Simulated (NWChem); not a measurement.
```tsv
	SMILES	formula	geometry optimised at
A	CC(C)F	C3H7F	PBE0/def2-SVP
B	C=C[Si@H](F)Cl	C2H4ClFSi	PBE0/def2-SVP
C	C[Si]S	CH4SSi, singlet	B3LYP/6-31G* (spherical d)
D	C#C/C=C\F	C4H3F	PBE-D3(BJ)/def2-SVP
```

Question: Rank by dipole moment, lowest first, as NWChem gives it at PW91/def2-SVP. Flexible species stand in one conformer each, which need not be the lowest.

Answer: C (0.24 D), D (1.17 D), A (1.62 D), B (1.98 D)
